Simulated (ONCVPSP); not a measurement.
hydrogen: ONCV pseudisation with PBEsol, scalar-relativistic reference atom.

ONCVPSP 4.0.1 input, shortened (lines: element, Z, core and valence counts, functional; n l f; lmax; l rc ep ncon nbas qcut; lloc lpopt rc5 dvloc0; l nproj debl; icmod fcfact rcfact), PBEsol, scalar-relativistic:

```
  H 1.00    0    1  -116133      upf
    1    0    1.00
    1
    0    1.15    0.00    4    7    4.40
    1    1.20    0.13    5   10    5.80
    4    5    1.00   -1.00
    0    3    1.00
    1    2    1.00
    0    0.00    0.00
```

Task: Does the generator finish with these settings?

Result: Yes, a potential is produced and its reference levels are reproduced.

Task: Estimate the cutoffs (Ha) at which the residual kinetic energy of the hardest occupied pseudo-wave falls to 1 and 0.1 mHa per electron.

Result: 21 Ha and 79 Ha.

Task: Does the potential have ghost states?

Result: No bound ghost flagged; GHOST(+) flagged for s at 246.6 eV.

Time and hardware: the ONCVPSP run behind this took 2.5 s (wall time) on one thread (processor not recorded).
